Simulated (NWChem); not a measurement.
AlH₄OCl; SMILES of its parts O.[Cl][AlH2]

```xyz
7

Al     0.8332    -0.5001    -0.0645
H      1.6133    -0.5959    -1.4392
H      1.4448    -0.9986     1.3189
Cl    -0.5733     1.1429     0.0834
O     -0.6880    -1.8070    -0.2222
H     -1.4761    -1.2361    -0.1979
H     -0.7694    -2.4343     0.5096
```
Atoms are numbered in this order, from 1.

Program: NWChem. Pople sets run with spherical d functions. The geometry was optimised at PBE0/def2-SVP. Atomic charges in e: unrestrained fits to the electrostatic potential beside Mulliken populations; buried atoms are poorly determined by the fit.

### Question
Estimate the computed values for Hartree-Fock/6-31G*. Quantities: ESP Al1; Mulliken Al1; ESP Cl4; Mulliken Cl4; ESP O5; Mulliken O5; relative RMS misfit of the potential (%).

### Answer
The ESP Al1 is 0.85 and the Mulliken Al1 comes out as 0.73. The ESP Cl4 comes out as -0.46. The Mulliken Cl4 comes out as -0.49. The ESP O5 comes out as -0.67, the Mulliken O5 is -0.91 and the relative RMS misfit of the potential (%) is 17.
